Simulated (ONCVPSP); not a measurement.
# Logarithmic derivatives: iron, ONCV

```
Element                 : iron (Fe)
Generator               : ONCVPSP 4.0.1
Type                    : optimised norm-conserving Vanderbilt (ONCV)
Functional              : PBEsol
Relativity              : fully relativistic
Frozen core             : [Ne]
Valence charge          : 16
Reference configuration : 3s2 3p6 3d6 (charge +2)
Partial waves           : 3s: rc 1.30 bohr, ncon 4, nbas 7, qcut 8.9 1/bohr, 1 projector; 3p: rc 0.95 bohr, ncon 4, nbas 7, qcut 8.5 1/bohr, 2 projectors, debl 2.1 Ha; 3d: rc 1.05 bohr, ncon 3, nbas 8, qcut 14.3 1/bohr, 2 projectors, debl 2.5 Ha
Local potential         : polynomial inside 0.90 bohr (lpopt 5, dvloc0 0 Ha)
Core correction         : Teter function, fcfact 3, rcfact 1.35
```

Open shells are filled in proportion to 2j + 1.

In the p channel the program set the typed energies aside and used -2.860, 0.250 Ha (j = l + 1/2; the other j can differ).

The phase is arctan(r·R′/R) of the radial function R(r), unwrapped; energies in Ha, scanned from -6 to 5 Ha. A pole is an energy at which the radial function vanishes at the test radius. The pseudo phase is shifted by a multiple of π to meet the all-electron one at the reference energy, and phase errors are pseudo minus all-electron; the curves can meet again beyond the range given. Levels narrower than the energy grid can be missing from the lists of poles.

For each channel, where are the poles, and over which energies does the pseudopotential scatter like the atom?

```tsv
channel	radius (bohr)	reference energy (Ha)	poles, all-electron	poles, pseudo	unbroken range about the reference energy with phases within 0.05 rad	phase error 1 Ha above the reference energy (rad)
s	1.32	-4.12	-3.40	-3.41, 4.09	below -1.2	-0.005
p3/2	0.96	-2.86	1.15	1.15	the whole range	-0.000
p1/2	0.96	-2.92	0.99	0.99	the whole range	-0.000
d5/2	1.07	-0.94	1.34	1.34	the whole range	+0.000
d3/2	1.07	-0.95	1.33	1.33	the whole range	+0.000
```

Phases in the s channel:

```json
{"E (Ha)": "-5.96", "all-electron": "0.958", "pseudo": "0.951"}
{"E (Ha)": "-5.40", "all-electron": "0.630", "pseudo": "0.616"}
{"E (Ha)": "-4.84", "all-electron": "-0.336", "pseudo": "-0.349"}
{"E (Ha)": "-4.28", "all-electron": "-1.194", "pseudo": "-1.194"}
{"E (Ha)": "-3.72", "all-electron": "-1.484", "pseudo": "-1.485"}
{"E (Ha)": "-3.16", "all-electron": "-1.619", "pseudo": "-1.624"}
{"E (Ha)": "-2.60", "all-electron": "-1.707", "pseudo": "-1.717"}
{"E (Ha)": "-2.04", "all-electron": "-1.780", "pseudo": "-1.798"}
{"E (Ha)": "-1.48", "all-electron": "-1.851", "pseudo": "-1.886"}
{"E (Ha)": "-0.92", "all-electron": "-1.932", "pseudo": "-2.001"}
{"E (Ha)": "-0.36", "all-electron": "-2.038", "pseudo": "-2.182"}
{"E (Ha)": "0.20", "all-electron": "-2.190", "pseudo": "-2.531"}
{"E (Ha)": "0.76", "all-electron": "-2.435", "pseudo": "-3.214"}
{"E (Ha)": "1.32", "all-electron": "-2.840", "pseudo": "-3.909"}
{"E (Ha)": "1.88", "all-electron": "-3.382", "pseudo": "-4.269"}
{"E (Ha)": "2.44", "all-electron": "-3.836", "pseudo": "-4.452"}
{"E (Ha)": "3.00", "all-electron": "-4.114", "pseudo": "-4.565"}
{"E (Ha)": "3.56", "all-electron": "-4.280", "pseudo": "-4.647"}
{"E (Ha)": "4.12", "all-electron": "-4.387", "pseudo": "-4.716"}
{"E (Ha)": "4.68", "all-electron": "-4.460", "pseudo": "-4.783"}
```

The ONCVPSP run behind this took 6.8 s on one thread (processor not recorded).
